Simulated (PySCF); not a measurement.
C₃H₁₁BN₂ (SMILES CB(N)N(C)C), singlet, at a GFN2-xTB geometry; PBE/6-31G, IEF-PCM(toluene) (PySCF).

Here is a job for PySCF.
```python
from pyscf import gto, scf, dft, solvent

mol = gto.M(
    atom='''
B    -0.51992703   -0.05391952   -0.54128785
C    -0.87379913   -1.50937430   -1.10083896
H    -0.00746701   -1.99572739   -1.54539066
H    -1.64225320   -1.46615106   -1.86944630
H    -1.24451042   -2.16779672   -0.31750704
N    -1.20554242    1.03827227   -1.10522123
H    -1.89206494    0.91470134   -1.82618500
H    -1.07744104    2.00217683   -0.85602081
N     0.44132734    0.11986041    0.47718150
C     1.18719261   -0.96379615    1.07015701
C     0.82661962    1.38339314    1.05770021
H     2.26413671   -0.81953883    0.91848270
H     1.00557983   -1.01190108    2.15105534
H     0.89924413   -1.91087479    0.62808667
H     0.67498226    1.36885563    2.14403106
H     1.88795104    1.58971017    0.87011104
H     0.24090454    2.19787876    0.64339093
''',
    basis='6-31g',
    verbose=4,
)

mf = dft.RKS(mol)
mf.xc = 'pbe'
mf = mf.PCM()
mf.with_solvent.method = 'IEF-PCM'
mf.with_solvent.eps = 2.3741
mf.with_solvent.vdw_scale = 1.4
mf.kernel()
mf.analyze()
```

It wrote (shortened):

```
PySCF version 2.14.0

[INPUT] verbose = 4
[INPUT] num. atoms = 17
[INPUT] num. electrons = 48
[INPUT] charge = 0
[INPUT] spin (= nelec alpha-beta = 2S) = 0
[INPUT] symmetry False subgroup None
[INPUT] Mole.unit = angstrom
[INPUT] Symbol           X                Y                Z      unit          X                Y                Z       unit  Magmom
[...]
nuclear repulsion = 242.31445114185
number of shells = 52
number of NR pGTOs = 176
number of NR cGTOs = 76
basis = 6-31g
ecp = {}

******** <class 'pyscf.solvent._attach_solvent.PCMRKS'> ********
method = PCMRKS
initial guess = minao
damping factor = 0
level_shift factor = 0
DIIS = <class 'pyscf.scf.diis.CDIIS'>
diis_start_cycle = 1
diis_space = 8
diis_damp = 0
SCF conv_tol = 1e-09
SCF conv_tol_grad = None
SCF max_cycles = 50
direct_scf = True
direct_scf_tol = 1e-13
XC library pyscf.dft.libxc version 7.1.2
    S. Lehtola, C. Steigemann, M. J. T. Oliveira, and M. A. L. Marques,  SoftwareX 7, 1–5 (2018)
XC functionals = pbe
    J. P. Perdew, K. Burke, and M. Ernzerhof,  Phys. Rev. Lett. 77, 3865 (1996)
    J. P. Perdew, K. Burke, and M. Ernzerhof,  Phys. Rev. Lett. 78, 1396 (1997)
    J. P. Perdew, K. Burke, and M. Ernzerhof,  Phys. Rev. Lett. 77, 3865 (1996)
    J. P. Perdew, K. Burke, and M. Ernzerhof,  Phys. Rev. Lett. 78, 1396 (1997)
radial grids:
    Treutler-Ahlrichs [JCP 102, 346 (1995); DOI:10.1063/1.469408] (M4) radial grids

becke partition: Becke, JCP 88, 2547 (1988); DOI:10.1063/1.454033
pruning grids: <function nwchem_prune>
grids dens level: 3
symmetrized grids: False
atomic radii adjust function: <function treutler_atomic_radii_adjust>
small_rho_cutoff = 0
******** <class 'pyscf.solvent.pcm.PCM'> (In testing) ********

WARN: PCM is an experimental feature. It is still in testing.
Features and APIs may be changed in the future.

lebedev_order = 29 (302 grids per sphere)
eps = 2.3741
frozen = False
Set gradient conv threshold to 3.16228e-05
Initial guess from minao.
tot grids = 192096
PCM E_diel = -5.60256499526889e-05
Solvent Energy = -5.60256499526889e-05
init E= -255.264834785289
[...]
PCM E_diel = -0.00334495398312371
Solvent Energy = -0.00334495398312371
cycle= 1 E= -254.830241037729  delta_E= 0.435  |g|= 0.696  |ddm|= 3.64
[...]
PCM E_diel = -0.000780307688030456
Solvent Energy = -0.000780307688030456
cycle= 2 E= -254.676078362476  delta_E= 0.154  |g|= 1.04  |ddm|= 1.91
[...]
PCM E_diel = -0.00133348919097665
Solvent Energy = -0.00133348919097665
cycle= 3 E= -254.957699229207  delta_E= -0.282  |g|= 0.0872  |ddm|= 1.19
[...]
PCM E_diel = -0.00143645246925077
Solvent Energy = -0.00143645246925077
cycle= 4 E= -254.959357523242  delta_E= -0.00166  |g|= 0.0294  |ddm|= 0.095
[...]
PCM E_diel = -0.0014124241040681
Solvent Energy = -0.0014124241040681
cycle= 5 E= -254.959559683744  delta_E= -0.000202  |g|= 0.00541  |ddm|= 0.0272
[...]
PCM E_diel = -0.00139953687336334
Solvent Energy = -0.00139953687336334
cycle= 6 E= -254.959567555179  delta_E= -7.87e-06  |g|= 0.00148  |ddm|= 0.0074
[...]
PCM E_diel = -0.00140144815023389
Solvent Energy = -0.00140144815023389
cycle= 7 E= -254.959568205325  delta_E= -6.5e-07  |g|= 0.000313  |ddm|= 0.00221
[...]
PCM E_diel = -0.00140198947575314
Solvent Energy = -0.00140198947575314
cycle= 8 E= -254.959568231319  delta_E= -2.6e-08  |g|= 6.48e-05  |ddm|= 0.000365
[...]
PCM E_diel = -0.00140202507031685
Solvent Energy = -0.00140202507031685
cycle= 9 E= -254.959568232485  delta_E= -1.17e-09  |g|= 6.78e-06  |ddm|= 7.76e-05
[...]
PCM E_diel = -0.00140201893013467
Solvent Energy = -0.00140201893013467
cycle= 10 E= -254.959568232502  delta_E= -1.65e-11  |g|= 1.26e-06  |ddm|= 1.44e-05
[...]
PCM E_diel = -0.00140201701620177
Solvent Energy = -0.00140201701620177
Extra cycle  E= -254.959568232501  delta_E= 9.66e-13  |g|= 2.15e-06  |ddm|= 3.59e-06
converged SCF energy = -254.959568232501
**** SCF Summaries ****
Total Energy =                        -254.959568232500601
Nuclear Repulsion Energy =             242.314451141850213
One-electron Energy =                 -823.854526107108768
Two-electron Energy =                  326.581908749774129
Two-electron Coulomb Energy =          364.640069558346511
DFT Exchange-Correlation Energy =      -38.058160808572367
HOMO-LUMO gap [eV] =                     5.965089179837255
**** MO energy ****
[...]
 ** Mulliken pop on meta-lowdin orthogonal AOs  **
 ** Mulliken pop  **
 ** Mulliken atomic charges  **
charge of    0B =      0.07950
charge of    1C =     -0.43658
charge of    2H =      0.11349
charge of    3H =      0.10581
charge of    4H =      0.11336
charge of    5N =     -0.42950
charge of    6H =      0.22501
charge of    7H =      0.21192
charge of    8N =     -0.13024
charge of    9C =     -0.24567
charge of   10C =     -0.24532
charge of   11H =      0.09877
charge of   12H =      0.09885
charge of   13H =      0.12343
charge of   14H =      0.10334
charge of   15H =      0.10225
charge of   16H =      0.11158
Dipole moment(X, Y, Z, Debye):  0.04673,  1.18770,  0.17907
```
